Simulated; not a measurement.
Values are calculated unless marked as measured or tabulated.
Mo3+, 39 electrons, occupied as [Kr] 4d3 (the NIST ground configuration). Code: a radial shooting solver on a logarithmic mesh with Libxc functionals. Model: scalar-relativistic Kohn-Sham, LDA (Slater exchange, Perdew-Wang correlation), spin-unpolarised, spherical densities, point nucleus.

Unscreened Slater integrals over Kohn-Sham orbitals (eV).

F0(4d,4d): 15.283
F2(4d,4d): 7.7232
F4(4d,4d): 5.0628
F0(4d,4p): 17.234
F2(4d,4p): 8.4504
G1(4d,4p): 10.517
G3(4d,4p): 6.4203
F0(4d,4s): 17.805
G2(4d,4s): 7.5464
F0(4d,3d): 20.637
F2(4d,3d): 3.7236
F4(4d,3d): 1.6032
G0(4d,3d): 1.2071
G2(4d,3d): 1.3539
G4(4d,3d): 1.0177
F0(4p,4p): 20.223
F2(4p,4p): 10.630
F0(4p,4s): 21.188
G1(4p,4s): 14.358
F0(4p,3d): 26.214
F2(4p,3d): 6.0816
G1(4p,3d): 1.9624
G3(4p,3d): 1.8935
F0(4s,4s): 22.328
F0(4s,3d): 28.465
G2(4s,3d): 2.3604
F0(3d,3d): 59.686
F2(3d,3d): 29.370
F4(3d,3d): 18.652

Derived for the open shells (J is the average intra-shell exchange parameter used in DFT+U). 4d: Racah B = F2/49 - 5 F4/441 = 0.1002 eV, C = 35 F4/441 = 0.4018 eV, C/B = 4.01, F4/F2 = 0.656, J = (F2 + F4)/14 = 0.9133 eV.

The run behind this took 0.13 s (wall time) on one thread (processor not recorded).
